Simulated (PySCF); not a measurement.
Compound: C₆H₈NP.
Z-matrix (Å and degrees, PBE0-D3(BJ)/def2-SVP geometry), rows numbered from 1:
```
C 
C   1  1.4997
C   2  1.4095  1  119.76
N   3  1.3158  2  126.14  1   178.56
P   4  1.6500  3  125.09  2     0.20
C   5  1.7459  4  103.83  3     0.09
C   6  1.5021  5  119.30  4   179.89
C   2  1.3964  1  120.62  3   179.06
H   1  1.0999  2  111.57  3   147.23
H   1  1.1033  2  110.93  3   -93.25
H   1  1.0996  2  111.42  3    26.13
H   3  1.1021  2  117.42  1    -1.67
H   7  1.1005  6  111.68  5    -2.74
H   7  1.1023  6  110.99  5   117.42
H   7  1.1021  6  111.16  5  -123.19
H   8  1.0987  2  117.32  1     1.56
```

Method used: PBE0-D3(BJ)/def2-SVP geometry optimisation, gas phase (PySCF).

Masses are those of the commonest isotopes; rigid-rotor values at the optimised geometry. 

(1) Give the principal moments of inertia and the rotational constants in GHz.

(2) Classify the top.

(3) What does the inertial defect say?

(4) Which types of transition are allowed, and where do some lines up to J = 5 fall?

Results:

(1) Ia = 182.11, Ib = 323.91, Ic = 499.66 u·Å²; 505379 MHz·u·Å²/I gives 2775, 1560 and 1011 MHz, that is A = 2.7751, B = 1.5603, C = 1.0114 GHz.

(2) An asymmetric top. Ray's parameter κ = (2B − A − C)/(A − C) = -0.378; −1 is the prolate and +1 the oblate limit.

(3) Not planar: Δ = Ic − Ia − Ib = -6.36 u·Å². For a rigid frame Δ = −2 Σ m c², so Σ m c² = 3.18 u·Å² lies off the ab plane: 3.17 from hydrogen and 0.01 from heavier atoms. The atom farthest from that plane is 1.05 Å away.

(4) The dipole components are |μa| = 1.48 D, |μb| = 3.22 D, |μc| = 0.06 D. Intensities carry the squares of the components, which stand as 0.21 : 1.00 : 0.00 (a : b : c). Some lines, for components of 0.1 D or more:

| type | branch | J(Ka,Kc) | MHz | lower level (cm⁻¹) |
| --- | --- | --- | --- | --- |
| a | Q | 2(1,1) ← 2(1,2) | 1646 | 0.280 |
| b | R | 2(0,2) ← 1(1,1) | 3781 | 0.126 |
| b | Q | 4(2,2) ← 4(1,3) | 3866 | 0.983 |
| a | R | 2(1,2) ← 1(1,1) | 4595 | 0.126 |
| b | Q | 4(3,1) ← 4(2,2) | 6286 | 1.112 |
| a | R | 3(0,3) ← 2(0,2) | 7182 | 0.252 |
| b | Q | 5(3,3) ← 5(2,4) | 8504 | 1.471 |
| b | R | 4(0,4) ← 3(1,3) | 8754 | 0.507 |
| b | R | 2(2,1) ← 1(1,0) | 9337 | 0.145 |
| b | R | 4(1,4) ← 3(0,3) | 9396 | 0.492 |
| b | Q | 5(4,1) ← 5(3,2) | 9653 | 1.775 |
| b | R | 2(2,0) ← 1(1,1) | 10034 | 0.126 |
| b | Q | 5(4,2) ← 5(3,3) | 10255 | 1.754 |
| b | R | 5(1,4) ← 4(2,3) | 11232 | 1.053 |
| a | R | 4(2,2) ← 3(2,1) | 11258 | 0.736 |
| a | R | 5(4,2) ← 4(4,1) | 13185 | 1.657 |
| a | R | 5(3,2) ← 4(3,1) | 13616 | 1.321 |
| b | R | 4(2,2) ← 3(1,3) | 18135 | 0.507 |
| b | R | 4(3,1) ← 3(2,2) | 18224 | 0.713 |
| b | R | 5(3,3) ← 4(2,2) | 19267 | 1.112 |
| b | R | 4(4,1) ← 3(3,0) | 20720 | 0.965 |
| b | R | 4(4,0) ← 3(3,1) | 20750 | 0.965 |
| b | R | 5(2,3) ← 4(1,4) | 23376 | 0.805 |

Whether it is a minimum is left open (no frequencies). Zero-point vibration and centrifugal distortion are left out. A rigid rotor knows nothing of internal rotation, which can split or shift real lines. Quadrupole hyperfine structure (14N) is left out.

Hardware: an Arm Neoverse V1 with one thread, on a shared host. Cost: 2.0 min wall. These figures are those of the optimisation.
